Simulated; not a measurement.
Task: These are the eigenvalues of the occupied orbitals of an atom or ion with whole-number occupations (Ry). Method: Dirac Kohn-Sham, PBE, spin-unpolarised, spherical densities, point nucleus; computed with a radial shooting solver on a logarithmic mesh with Libxc functionals.

orbital  eigenvalue
1s1/2     -11596.94
2s1/2     -2275.020
2p1/2     -2199.794
2p3/2     -1669.830
3s1/2     -595.6736
3p1/2     -561.9555
3p3/2     -435.9537
3d3/2     -386.2014
3d5/2     -362.8756
4s1/2     -162.2577
4p1/2     -146.6333
4p3/2     -111.8291
4d3/2     -88.19767
4d5/2     -82.19695
4f5/2     -51.06739
4f7/2     -49.36245
5s1/2     -38.37744
5p1/2     -31.81393
5p3/2     -22.49082
5d3/2     -13.14562
5d5/2     -11.78887
6s1/2      -5.61840
6p1/2      -3.59294
6p3/2      -2.09369
5f5/2      -1.33475
5f7/2      -1.11595
7s1/2      -0.41594
6d3/2      -0.17533

Which element is it, and in what charge state? The configuration may be excited. Open shells, if any, fill j = l - 1/2 first.

Result: Z = 104, rutherfordium, charge 0: Rf in [Rn] 5f14 6d2 7s2. The list shows which subshells hold electrons but not how many an open one holds; the 1s level, -5798.5 hartree, gives Z - s = 107.7 by -(Z - s)^2/2, which with screening and relativity narrows Z to a few neighbours, and the depths of the outer levels then fix element, charge and occupations together.

Run time: the run behind this took 0.28 s of wall time on one thread (processor not recorded).
